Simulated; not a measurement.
Question: Species: Am II. Configuration: [Hg] 5f7 6p5 7s1 7p1 (not the ground configuration). Method: Dirac Kohn-Sham, exchange-only PBE, spin-unpolarised, spherical densities, finite nucleus; open shells are shared between the two j in proportion to 2j + 1; Fermi nuclear charge, rms radius 5.9048 fm; computed with a radial shooting solver on a logarithmic mesh with Libxc functionals. Some entries of the table are withheld. Estimate them.

orbital      occ.  eigenvalue (eV)  <r^2> (bohr^2)
1s1/2           2        -125089.7             (1)
2s1/2           2        -23659.62        0.003502
2p1/2           2        -22869.26        0.002392
2p3/2           4        -18374.94        0.003552
3s1/2           2        -6040.623         0.02267
3p1/2           2        -5673.908         0.02027
3p3/2           4        -4629.670         0.02635
3d3/2           4              (2)         0.01969
3d5/2           6              (3)         0.02130
4s1/2           2        -1574.086          0.1044
4p1/2           2        -1405.869          0.1036
4p3/2           4        -1129.219          0.1304
4d3/2           4        -860.4633          0.1287
4d5/2           6        -810.1101          0.1370
4f5/2           6        -456.3121          0.1282
4f7/2           8        -442.8289          0.1322
5s1/2           2        -360.9852          0.4398
5p1/2           2        -293.8412          0.4740
5p3/2           4        -225.8205          0.5972
5d3/2           4        -127.0813          0.7442
5d5/2           6        -116.9584          0.7967
6s1/2           2         -60.7416           2.136
6p1/2     1.66667         -41.0841           2.668
6p3/2     3.33333         -30.1254           3.588
5f5/2           3         -13.2690           2.023
5f7/2           4         -12.0651           2.169
7s1/2           1              (4)           13.94
7p1/2    0.333333              (5)           21.12
7p3/2    0.666667              (6)           27.88

Answer: 
(1) 1s1/2 <r^2> (bohr^2): 0.0002391
(2) 3d3/2 eigenvalue (eV): -4044.458
(3) 3d5/2 eigenvalue (eV): -3836.395
(4) 7s1/2 eigenvalue (eV): -10.4871
(5) 7p1/2 eigenvalue (eV): -6.8317
(6) 7p3/2 eigenvalue (eV): -5.6815

The run behind this took 0.23 s on one thread (processor not recorded).
